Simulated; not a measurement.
The mercury ion Hg4+, configuration [Kr] 4d10 4f14 5s1.75 5p6 5d8.25 (fractional occupations, a model configuration).

Method: scalar-relativistic Kohn-Sham, B86b exchange with PBE correlation, spin-polarised, spherical densities, point nucleus; open shells are filled with parallel spins first (spin-orbit coupling, left out, can overturn this in heavy ions); computed with a radial shooting solver on a logarithmic mesh with Libxc functionals.

Energy parts (eV):
total: -533856.71
kinetic: 599492.02
electron-nucleus: -1326213.16
Hartree: 202932.41
exchange-correlation: -10067.98

Orbitals (lengths in bohr, moments of r in powers of bohr):
orbital  occ.  eigenvalue (eV)      <r^2>
1s up       1        -83247.86  0.0003805
1s down     1        -83247.81  0.0003805
2s up       1        -14797.17   0.005792
2s down     1        -14796.98   0.005792
2p up       3        -12764.47   0.004898
2p down     3        -12764.31   0.004898
3s up       1        -3551.440    0.03732
3s down     1        -3551.345    0.03732
3p up       3        -2964.288    0.03847
3p down     3        -2964.185    0.03847
3d up       5        -2347.352    0.03187
3d down     5        -2347.198    0.03187
4s up       1        -821.8290     0.1797
4s down     1        -821.6121     0.1797
4p up       3        -629.3570     0.2056
4p down     3        -629.1467     0.2055
4d up       5        -401.1987     0.2326
4d down     5        -400.9495     0.2324
5s up       1        -170.0492     0.9009
5s down  0.75        -168.7267     0.8983
4f up       7        -148.2612     0.2801
4f down     7        -147.9241     0.2789
5p up       3        -117.7850      1.183
5p down     3        -116.2860      1.181
5d up       5         -58.3398      2.030
5d down  3.25         -56.8319      2.052
6s up       0         -46.2848      4.899
6s down     0         -45.4362      4.978
6p up       0         -34.5710      6.994
6p down     0         -33.9701      7.126

The highest occupied level is 5d down at -56.832 eV. Spin moment in Bohr magnetons: 2. Summed over all electrons, <r^2> = 33.98 bohr^2, which gives a Langevin (diamagnetic) susceptibility term of -26.9 x 10^-6 cm^3/mol.

Time and hardware: the run behind this took 0.43 s on one thread (processor not recorded).
